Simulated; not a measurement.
CH6GaNSi. Charge 0, multiplicity 1. The bonds changed during the relaxation, so this is another structure than the one it started from.

Cartesian coordinates in Å:
```
C 0.952 -0.795 0.745
N 0.471 -0.055 -0.447
Si -1.133 0.589 -0.493
Ga 1.744 1.056 1.243
H 0.142 -1.300 1.276
H 1.694 -1.541 0.456
H 0.895 -0.320 -1.323
H -1.259 1.439 -1.702
H -2.192 -0.461 -0.504
H -1.314 1.388 0.750
```

**Question.** List the harmonic frequencies (cm⁻¹, unscaled) at PBE0-D4/def2-TZVP. (Estimate.)

**Answer.** The calculation gave: 45, 135, 183, 227, 374, 469, 545, 669, 690, 790, 910, 945, 974, 1021, 1085, 1147, 1342, 1447, 2188, 2207, 2244, 3058, 3128, 3617.

**Question.** Is this a minimum?

**Answer.** Yes, all 24 modes are real.

**Question.** Give the ideal-gas thermochemistry at 298.15 K and 1 bar (rigid rotor, harmonic oscillator; point group C1, symmetry number 1).

**Answer.** Zero-point energy 176.1 kJ/mol; H(298) − E = 196.4 kJ/mol; entropy 349.4 J/(mol·K), of which translation 169.5, rotation 113.1, vibration 66.7; G(298) − E = 92.2 kJ/mol. Modes under 100 cm⁻¹ are hindered rotations or soft bends, so the harmonic entropy is rough.

Wall-clock times of runs on this molecule (10 atoms): PBE0-D4/def2-TZVP relaxation, 3.7 min; PBE0-D4/def2-TZVP vibrational analysis, 4.4 min. They ran on 4 threads of Intel Xeon at 2.5 GHz. The hosts were shared, and the program was a development build.
